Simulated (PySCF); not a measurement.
C5H5N, charge -1, doublet (typed; the unrestricted solution is spin-contaminated), geometry from GFN2-xTB (a state made from the parent by changing its charge; the spin is typed, not shown lowest) (in this run its highest filled SCF level lies above zero, so its values depend strongly on the basis, on diffuse functions most of all). Base run: MP2/STO-3G in PySCF.

Here is a job for PySCF.
```python
from pyscf import gto, scf, mp

mol = gto.Mole()
mol.atom = '''
    C    -0.469262    1.338670    0.044168
    C    -1.340633    0.231485   -0.156907
    C    -0.839808   -1.031425   -0.190982
    N     0.483385   -1.378957   -0.045497
    C     1.303472   -0.291274    0.147341
    C     0.906334    1.007443    0.197784
    H    -0.827529    2.360703    0.077889
    H    -2.410489    0.400801   -0.283336
    H    -1.503993   -1.885674   -0.345060
    H     2.358447   -0.551836    0.264637
    H     1.639251    1.799320    0.355927
'''
mol.basis = 'sto-3g'
mol.charge = -1
mol.spin = 1
mol.verbose = 4
mol.build()

mf = scf.UHF(mol)
mf.kernel()

pt = mp.MP2(mf, frozen=6)
pt.kernel()
print('E(MP2) = %.10f' % pt.e_tot)
```

The base run was repeated with changes; each row names its change, and settings that it needs were set with it.

| change | basis functions | E (Eh) | MP2 correlation (Eh) | SCF-reference HOMO (eV) | core-seconds (rough) |
|---|---|---|---|---|---|
| base | 35 | -243.75696 | -0.30547 | 3.91 | 0.8 |
| basis = pcseg-0 | 64 | -246.45677 | -0.53509 | 0.61 | 2 |
| basis = 3-21G | 64 | -245.75466 | -0.52559 | 0.96 | 1 |
| basis = 6-31G | 64 | -247.04312 | -0.52543 | 0.75 | 3 |
| basis = 6-31G* | 94 | -247.38960 | -0.77344 | 0.77 | 5 |
| basis = def2-SV(P) | 94 | -247.19685 | -0.76894 | 0.51 | 4 |
| basis = pc-1 | 109 | -247.37854 | -0.81118 | 0.36 | 10 |
| basis = cc-pVDZ | 109 | -247.45431 | -0.81076 | 0.60 | 10 |
| basis = pcseg-1 | 109 | -247.37521 | -0.81159 | 0.37 | 9 |
| basis = 6-31G** | 109 | -247.43127 | -0.80566 | 0.76 | 8 |
| basis = def2-SVP | 109 | -247.24746 | -0.80519 | 0.51 | 7 |
| basis = 6-31+G* | 118 | -247.43420 | -0.79096 | 0.29 | 10 |
| basis = 6-311G** | 138 | -247.53547 | -0.85515 | 0.49 | 20 |

Totals compare only among sets that treat the same electrons; sets with core potentials leave the core out.

Open shells are given as the SCF converged; they aren't shown to be the lowest states, and a large step between rows can be another state.
